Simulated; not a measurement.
Question: The mean radii <r> (bohr) of the occupied orbitals of an atom or ion are listed with their occupations. All-electron calculation, scalar-relativistic Kohn-Sham, r2SCAN, spin-polarised, spherical densities, finite nucleus; meta-GGA in the generalised Kohn-Sham scheme; Fermi nuclear charge, rms radius of each element as measured or else 0.836 A^(1/3) + 0.57 fm. Program: a radial shooting solver on a logarithmic mesh with Libxc functionals.

| orbital | occ. | <r> |
|---|---|---|
| 1s down | 1 | 0.01260 |
| 1s up | 1 | 0.01260 |
| 2s down | 1 | 0.05283 |
| 2s up | 1 | 0.05283 |
| 2p up | 3 | 0.04999 |
| 2p down | 3 | 0.04999 |
| 3s up | 1 | 0.1364 |
| 3s down | 1 | 0.1364 |
| 3p up | 3 | 0.1419 |
| 3p down | 3 | 0.1419 |
| 3d up | 5 | 0.1295 |
| 3d down | 5 | 0.1295 |
| 4s up | 1 | 0.2937 |
| 4s down | 1 | 0.2938 |
| 4p up | 3 | 0.3184 |
| 4p down | 3 | 0.3184 |
| 4d up | 5 | 0.3296 |
| 4d down | 5 | 0.3296 |
| 4f up | 7 | 0.3216 |
| 4f down | 7 | 0.3215 |
| 5s up | 1 | 0.6041 |
| 5s down | 1 | 0.6023 |
| 5p up | 3 | 0.6819 |
| 5p down | 3 | 0.6796 |
| 5d up | 5 | 0.7912 |
| 5d down | 5 | 0.7892 |
| 6s up | 1 | 1.329 |
| 6s down | 1 | 1.347 |
| 6p up | 3 | 1.655 |
| 6p down | 3 | 1.687 |
| 5f up | 7 | 1.200 |
| 5f down | 2 | 1.254 |

Name the element and its charge. Open shells, if any, are filled with parallel spins first.

Answer: Z = 97, berkelium, charge +2: Bk2+ in [Rn] 5f9. The 1s radius gives Z: for a bare nucleus <r> = (2 gamma + 1)/(2Z) with gamma = sqrt(1 - (Z/c)^2), 0.01244 bohr for Z = 97, and screening makes it slightly larger (0.01260 here). The occupations add up to 95, and the charge is Z minus that.

Run time: the calculation behind this took 0.42 s on one thread (processor not recorded).
